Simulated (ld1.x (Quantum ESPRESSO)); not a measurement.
## Scattering properties, PAW potential for Es (Z = 99)

Es (Z = 99), PAW, made with ld1.x (Quantum ESPRESSO) 7.5 (LDA (PZ), scalar-relativistic). Core [Xe] 4f14 5d10 6s2, reference 5f10.5 6p6 6d0.5 7s2 7p0. Waves: 7s (bound): rcut 2.70, rcutus 3.25 bohr; 7s channel at 0.1 Ry: rcut 2.70, rcutus 3.25 bohr; 6p (bound): rcut 2.10, rcutus 2.35 bohr; 7p (bound, empty): rcut 2.10, rcutus 2.35 bohr; 6d (bound): rcut 2.75, rcutus 3.65 bohr; 6d channel at 3.8 Ry: rcut 2.75, rcutus 3.65 bohr; 5f (bound): rcut 1.10, rcutus 1.40 bohr; 5f channel at 2.35 Ry: rcut 1.10, rcutus 1.40 bohr. Local part: all-electron potential smoothed inside 1.25 bohr (lloc = -1). Core correction: Bessel-smoothed model core inside 0.75 bohr. Augmentation charge: GAUSS, radius 0.90 bohr.

The phase is arctan(r·u′/u) with u = r·R(r), unwrapped; energies in Ry, scanned from -4 to 5 Ry. A pole is an energy at which the radial function vanishes at the test radius. The pseudo phase is shifted by a multiple of π to meet the all-electron one at the reference energy, and phase errors are pseudo minus all-electron; the curves can meet again beyond the range given. Levels narrower than the energy grid can be missing from the lists of poles. n/a: not evaluated, since a narrow level or a reset projector energy made the automatic matching unsafe.

```
channel  radius (bohr)  reference energy (Ry)  poles, all-electron  poles, pseudo  unbroken range about the reference energy with phases within 0.05 rad  phase error 1 Ry above the reference energy (rad)
      s           3.95                  -0.34           0.32, 4.18     0.32, 3.91                                                              below 1.8                                             -0.000
      p           3.95                  -0.08          -1.92, 1.35    -1.92, 1.41                                                              below 2.4                                             +0.007
      d           3.95                  -0.10           0.20, 3.03     0.20, 2.96                                                              below 0.9                                             -0.044
      f           3.95                  -0.51                 2.05           2.05                                                                    n/a                                                n/a
```

The ghost test of this file was not conclusive. Its overlap operator is not positive definite in a basis up to 400 Ry (lowest eigenvalue s -0.35, p -0.11), so the file is unfit for use: the generalised eigenproblem breaks down once the basis is large enough, and its test numbers describe a broken file.

Phases in the d channel:

```csv
E (Ry),all-electron,pseudo
-4.00,1.443,1.443
-3.52,1.434,1.434
-3.04,1.424,1.423
-2.56,1.410,1.410
-2.08,1.391,1.391
-1.60,1.364,1.363
-1.12,1.317,1.316
-0.64,1.200,1.198
-0.16,-0.201,-0.203
0.32,-1.648,-1.655
0.80,-1.888,-1.918
1.28,-2.694,-3.013
1.76,-4.309,-4.386
2.24,-4.575,-4.599
2.72,-4.671,-4.684
3.20,-4.731,-4.739
3.68,-4.785,-4.792
4.16,-4.857,-4.850
4.64,-5.012,-4.965
```

The run behind this took 1.2 s on one thread (processor not recorded).
